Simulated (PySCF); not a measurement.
C3H6FGa, SMILES C=[CH][Ga]([CH3])[F]. Atoms are numbered in the order given.

```xyz
11

Ga     0.0788     0.2635     0.1184
F      1.1549     1.6514    -0.0936
C     -1.1013     0.3689     1.6678
H     -1.7581    -0.5087     1.7597
H     -1.7274     1.2724     1.5958
H     -0.4996     0.4568     2.5863
C      0.2574    -1.1215    -1.2280
C     -0.5120    -2.2184    -1.1763
H      0.9823    -1.0313    -2.0467
H     -0.4425    -3.0240    -1.9191
H     -1.2567    -2.3698    -0.3837
```

Geometry: ωB97X-D3(BJ)/def2-SVP. The structure was generated by enumeration; whether it is a known compound was not checked. The values are those of a single conformer.

The numbers are results of r2SCAN/def2-TZVP run with PySCF, not measurements.

ESP charges are fitted to the potential on shells at 1.4 to 2.0 van der Waals radii. Atomic charges (e):

```
atom  Löwdin  Mulliken  ESP fit  meta-Löwdin    IAO
----  ------  --------  -------  -----------  -----
Ga1     0.33      0.64     0.99         0.85   1.05
F2     -0.14     -0.41    -0.48        -0.52  -0.54
C3     -0.48     -0.52    -0.80        -0.59  -0.76
H4      0.13      0.13     0.18         0.13   0.16
H5      0.14      0.14     0.19         0.14   0.17
H6      0.14      0.14     0.19         0.14   0.17
C7     -0.31     -0.29    -0.51        -0.33  -0.44
C8     -0.19     -0.19    -0.25        -0.20  -0.26
H9      0.14      0.13     0.20         0.13   0.16
H10     0.12      0.12     0.17         0.12   0.15
H11     0.12      0.12     0.13         0.11   0.14
```
